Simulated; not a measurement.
Ge3C2, relaxed as a singlet with RKS PBE-D4/def2-SVP, starting from the GFN2-xTB geometry. Force threshold 0.02 eV/Å.

The structure comes from a short search, and lower isomers may exist.

Start:

```xyz
5

Ge   -1.2927    1.5048    0.9979
Ge    1.4355   -0.7463   -0.8608
Ge   -0.8393   -0.7109    1.8532
C     0.0511   -0.0644    0.3229
C     0.6455    0.0168   -2.3132
```

Task: Estimate the energy that the relaxation releases and the steps that it takes.

Result: 143.4 kcal/mol, in 29 steps; 45 s on 4 threads of Intel Xeon on a shared host. No frequencies were taken in this run, so the end may be a saddle point.

Task: Does the start keep its bonding and symmetry?

Result: Bonds lost: Ge2–C4 (atoms count from 1). Bonds formed: Ge1–C5, C4–C5 (atoms count from 1). The end is the same structure that another start reached, the lowest one found.

Task: Predict the relaxed structure.

Result: 
```xyz
5

Ge   -0.6823    1.1326   -0.2543
Ge    1.1551   -0.1499   -2.1637
Ge   -1.0920    0.0806    2.1340
C     0.0015   -0.5107    0.7466
C     0.6176   -0.5527   -0.4626
```
Bond lengths: 4 × C–Ge 1.83 to 2.14 Å; 1 × C–C 1.36 Å; 1 × Ge–Ge 2.64 Å.
